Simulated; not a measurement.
Computed with an electronic-structure code on PBE0-D4/def2-TZVP structures; ΔE is electronic, products minus reactants. CBS: MP2 limit from def2 TZ/QZ plus the TZ coupled-cluster correction, frozen cores. This one scheme is used for every species. DFT in def2-TZVPP. B3LYP here is the variant with VWN-RPA as its local correlation; programs differ in this. Each species was taken in one conformer, which may not be the lowest.

Consider the formal exchange of groups at the Si–S bond: `CS[SiH2]S` + propane → `CCC[SiH2]S` + CH₃SH.

`CS[SiH2]S`:

Z-matrix (Å, degrees):
```
C
S 1 1.815
H 1 1.090 2 110.6
H 1 1.089 2 106.8 3 -118.8
H 1 1.090 2 110.9 3 122.4
Si 2 2.118 1 99.9 3 -55.2
S 6 2.138 2 113.7 1 58.3
H 6 1.485 2 112.2 1 -57.8
H 6 1.482 2 104.7 1 -178.7
H 7 1.344 6 94.4 2 59.4
```

`CCC`:

Cartesian coordinates in Å:
```
C -0.484 0.989 0.662
C -0.383 -0.447 0.177
C 0.767 -0.658 -0.793
H -0.636 1.677 -0.175
H 0.432 1.296 1.175
H -1.315 1.123 1.358
H -0.264 -1.116 1.036
H -1.324 -0.737 -0.304
H 0.825 -1.696 -1.132
H 1.725 -0.407 -0.328
H 0.657 -0.025 -1.678
```

`CCC[SiH2]S`:

Cartesian coordinates in Å:
```
C -0.390 -1.830 1.201
C 0.165 -0.514 0.684
C -0.663 0.074 -0.454
Si -0.043 1.722 -1.087
S 1.956 1.619 -1.859
H -0.428 -2.578 0.404
H 0.224 -2.234 2.010
H -1.407 -1.704 1.583
H 0.223 0.206 1.508
H 1.194 -0.666 0.340
H -1.701 0.222 -0.128
H -0.702 -0.626 -1.296
H -0.849 2.191 -2.243
H -0.103 2.733 0.003
H 2.524 1.385 -0.664
```

CH₃SH:

```xyz
6

C     0.393    0.289    0.055
S    -1.270   -0.305    0.432
H     1.142   -0.485    0.222
H     0.585    1.111    0.744
H     0.461    0.668   -0.964
H    -1.311   -1.278   -0.490
```

| level | ΔE (kJ/mol) | difference from CCSD(T)/CBS |
| --- | --- | --- |
| PBE-D4 | 73.0 | 4.0 |
| r2SCAN-D4 | 73.4 | 4.4 |
| PBE0-D4 | 72.2 | 3.2 |
| B3LYP-D4 | 71.1 | 2.1 |
| ωB97X-V | 67.8 | -1.2 |
| ωB97M-V | 67.7 | -1.3 |
| B2PLYP | 70.5 | 1.5 |
| PBE | 72.8 | 3.8 |
| r2SCAN | 73.8 | 4.8 |
| PBE0 | 72.1 | 3.1 |
| B3LYP | 70.3 | 1.3 |
| HF/def2-TZVPP | 68.9 | -0.1 |
| MP2/def2-TZVPP | 70.5 | 1.5 |
| SCS-MP2/def2-TZVPP | 68.4 | -0.6 |
| CCSD/def2-TZVPP | 64.8 | -4.2 |
| CCSD(T)/def2-TZVPP | 65.9 | -3.1 |
| HF/def2-QZVPP | 68.2 | -0.8 |
| MP2/def2-QZVPP | 72.0 | 3.0 |
| SCS-MP2/def2-QZVPP | 69.9 | 0.9 |
| HF/CBS(def2) | 68.1 | -0.9 |
| MP2/CBS(def2) | 73.6 | 4.6 |
| CCSD/CBS(def2) | 68.0 | -1.0 |
| CCSD(T)/CBS | 69.0 | 0 |

Largest T1 diagnostic among the species: 0.011.

CCSD(T)/CBS has its own doubt, a few kJ/mol and more with outer-core shells, so smaller differences from it don't rank the levels.

Wall times of runs on species here (6 to 15 atoms): PBE0-D4/def2-TZVPP single point (4 runs), 0.35 to 4.4 s each on 2 to 4 threads, plus one NVIDIA H100 GPU for one of the runs; wB97X-V/def2-TZVPP single point (4 runs), 0.9 to 10 s each on 2 to 4 threads, plus one NVIDIA H100 GPU for one of the runs; PBE0-D4/def2-TZVP relaxation (4 runs), 2.7 to 43 s each on 2 to 4 threads, plus one NVIDIA H100 GPU for one of the runs; PBE0-D4/def2-TZVP vibrational analysis (3 runs), 7.5 s to 2.7 min each on 2 to 4 threads. They ran on various AMD EPYC and Intel Xeon processors (where recorded). Some hosts and some GPUs were shared, so the times are rough. The program was a development build.
